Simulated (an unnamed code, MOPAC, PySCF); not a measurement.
Torsion H5–O1–B2–Se4 in BClH2OSe (SMILES OB(Cl)[SeH]); at each angle all else is relaxed with GFN2-xTB, and the levels are single points there.
Geometry at 180° (charge 0, multiplicity 1):
```xyz
6

O     -0.8708    -0.6681    -0.4473
B     -0.6548     0.5546     0.0296
Cl    -1.5273     1.2228     1.3752
Se     0.7066     1.5978    -0.8531
H     -1.5359    -1.2309    -0.0471
H      1.0483     0.5881    -1.8166
```

```
level                                                  energy at 90° less that at 180° (meV)  minus MP2/CBS(def2-TZVPP, def2-QZVPP) + ΔCCSD(T)/def2-TZVPP  cost
-----------------------------------------------------  -------------------------------------  -----------------------------------------------------------  ----
PM7                                                                                    340.5                                                        -79.3     -
HF/STO-3G                                                                              730.6                                                        310.8     -
HF/def2-SVP                                                                            412.8                                                         -7.1     -
SVWN5/def2-TZVPP                                                                       383.5                                                        -36.4  ×0.7
PBE/def2-TZVPP                                                                         388.2                                                        -31.7    ×1
PBE-D3(BJ)/def2-TZVPP                                                                  388.8                                                        -31.1    ×1
BLYP-D4/def2-TZVPP                                                                     379.3                                                        -40.5    ×1
BP86/6-31G*                                                                            424.0                                                          4.1     -
r2SCAN-D4/def2-TZVPP                                                                   396.7                                                        -23.1    ×2
B3LYP/6-31G*                                                                           430.3                                                         10.5     -
M06-2X/def2-TZVPP                                                                      395.0                                                        -24.9     -
MP2/def2-TZVPP                                                                         433.3                                                         13.4     -
CCSD/def2-SVP                                                                          455.4                                                         35.5     -
MP2/CBS(def2-TZVPP, def2-QZVPP) + ΔCCSD(T)/def2-TZVPP                                  419.9                                                          0.0   ×20
```

 The comparison column counts from a level with limits of its own.

The rows run from 340.5 (PM7) to 730.6 meV (HF/STO-3G). The dispersion term adds 0.6 in PBE-D3(BJ). The 3 functionals in def2-TZVPP without D3 or D4 span 11.5, from SVWN5 to M06-2X.

On the grid 0° to 330°, 90° is the highest and 180° the lowest point at MP2/CBS(def2-TZVPP, def2-QZVPP) + ΔCCSD(T)/def2-TZVPP.

Cores are frozen in the correlated methods. Filled d and f shells under p-block atoms count as core. CBS: X⁻³ extrapolation of the correlation energy, Hartree–Fock from the larger set. Rows in 6-31G*, STO-3G carry no dispersion term and start afresh at each structure (6-31G* with six Cartesian d functions); the Pople sets are all-electron and without relativity. The state reached by PM7 isn't checked; PM7 holds dispersion and hydrogen-bond terms.

The values were computed with the unnamed code; MOPAC for PM7 (differences of heats of formation); PySCF for 6-31G* rows, M06-2X, STO-3G rows, the dispersion terms. Values without a source in brackets are computed.

Costs are rough ratios of core time to PBE/def2-TZVPP (about 4 s over the structures, on one shared machine); a dash marks a level with no comparable run of its own.
